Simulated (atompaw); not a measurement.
PBEsol PAW (atompaw) dataset for Ra (Z = 88), scalar-relativistic all-electron reference.

Input for atompaw 4.2.0.5:

```
Ra 88
GGA-PBESOL scalarrelativistic loggrid 2001 logderivrange -5 5 251
7 7 6 4 0 0
7 0 0
7 1 0
6 2 0
0 0 0
c
c
c
c
c
v
v
c
c
c
c
v
v
c
c
c
v
c
2
3.00 2.75 2.20 2.25
n
n
y
0.9
n
custom rrkj gramschmidtortho sinc
3 1 troulliermartins
2.40
3.00
2.75
3.00
3.00
3.00
PWSCFOUT
UPFDX 0.0125d0 UPFXMIN -7.d0 UPFZMESH 88.d0
END
```

Command:

```bash
atompaw < Ra.input > Ra.log
```

Output (summary file):

```
[... start of the log left out ...]
   Valence                  :     -897.10138678556109

 PAW parameters:
       lmax =            2
         rc =    3.0148020275862750
        irc =         1527
   rc_shape =    2.7555469164983912
    rc_vloc =    2.2084209174115261
    rc_core =    2.2547255710377425
   Vloc: Norm-conserving Troullier-Martins with l= 3;e=   1.0000E+00
   Projector type: RRKJ pseudization + Gram-Schmidt ortho.
   Sinc^2 compensation charge shape zeroed at   2.7555E+00

 Number of basis functions     6
 No.   n  nodes  l      Energy         Cp coeff         Occ
  1    6    5    0   -0.3478490E+01  0.1000000E+01  0.2000000E+01
  2    7    6    0   -0.9165377E+00  0.1370468E+00  0.0000000E+00
  3    6    4    1   -0.2109429E+01  0.1000000E+01  0.6000000E+01
  4    7    5    1   -0.6245239E+00  0.7247278E-01  0.0000000E+00
  5    6    3    2   -0.8537529E+00  0.1000000E+01  0.0000000E+00
  6  999    4    2    0.9000000E+00  0.2160545E-01  0.0000000E+00

 Eigenvalues of overlap operator (in the basis of projectors):
    1       -5.64562019E-01
    2       -4.53866109E-01
    3       -1.65025762E-02
    4        2.79817197E+00
    5        3.91668510E+00
    6        9.77412434E+00

The overlap operator has at least one negative eigenvalue!
It might be not positive definite...
Program is stopping.
This probably means that your projectors are too similar
or that your PAW basis is incomplete.
Advice: try to change your input parameters (f.i. : reference energies).
```

The run stopped because the overlap operator built from these waves and projectors is not positive definite.

The run took about 24 s on one core of a shared server CPU.
